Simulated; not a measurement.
Pa85+, configuration [He] 2s2 2p2. Method: non-relativistic Kohn-Sham, PBE, spin-polarised, spherical densities, point nucleus; open shells are filled with parallel spins first (spin-orbit coupling, left out, can overturn this in heavy ions); relativity is left out, which matters for an element this heavy; computed with a radial shooting solver on a logarithmic mesh with Libxc functionals.

Unscreened Slater integrals over Kohn-Sham orbitals (cm^-1). They are taken over the spin-up orbitals. Empty in this configuration: 3s.

integral,value
"F0(2p,2p)",3522100
"F2(2p,2p)",1700100
"F0(2p,2s)",3157600
"G1(2p,2s)",1730900
"F0(2p,1s)",4722100
"G1(2p,1s)",964220
"F0(2p,3s)",1672900
"G1(2p,3s)",180730
"F0(2s,2s)",2936400
"F0(2s,1s)",4100600
"G0(2s,1s)",421820
"F0(2s,3s)",1624400
"G0(2s,3s)",143120
"F0(1s,1s)",1.2411e+07
"F0(1s,3s)",1916800
"G0(1s,3s)",108310
"F0(3s,3s)",1280400

Derived for the open shells (J is the average intra-shell exchange parameter used in DFT+U). 2p: J = F2/5 = 340000 cm^-1.

Time and hardware: the calculation behind this took 0.07 s on one thread (processor not recorded).
